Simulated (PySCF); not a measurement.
The PySCF input:
```python
from pyscf import gto, scf, dft

mol = gto.M(
    atom='''
Si   -0.554000   -0.010100   -0.006400
Si    1.558900    0.868100   -0.099500
H    -0.939700   -0.994000   -1.032000
H    -1.486100    1.113200   -0.207300
H    -0.989500   -0.627000    1.257500
H     2.410400   -0.350100    0.087700
''',
    basis='def2-tzvp',
    charge=0,
    spin=2,
    verbose=4,
)

mf = dft.UKS(mol)
mf.xc = 'b3lyp'
mf = mf.density_fit(auxbasis='def2-universal-jkfit')
mf.kernel()
```

Q: Estimate the <S^2> that DF-B3LYP/def2-TZVP run with PySCF returns for this input.

A: 2.004

Q: Give the Mulliken (on the basis functions themselves) charges in atom order at the level DF-B3LYP/def2-TZVP.

A: Si1 0.16, Si2 -0.01, H3 -0.04, H4 -0.05, H5 -0.04, H6 -0.02

Q: What is the computed number of basis functions (DF-B3LYP/def2-TZVP)?

A: 98

Q: What HOMO energy does DF-B3LYP/def2-TZVP give?

A: -5.62 eV

Q: What is the computed dipole moment (DF-B3LYP/def2-TZVP)?

A: 0.60 D

Q: Predict the nuclear repulsion energy from DF-B3LYP/def2-TZVP.

A: 75.8928 Eh

These values belong to the state on which the SCF converged, which isn't shown to be the lowest.
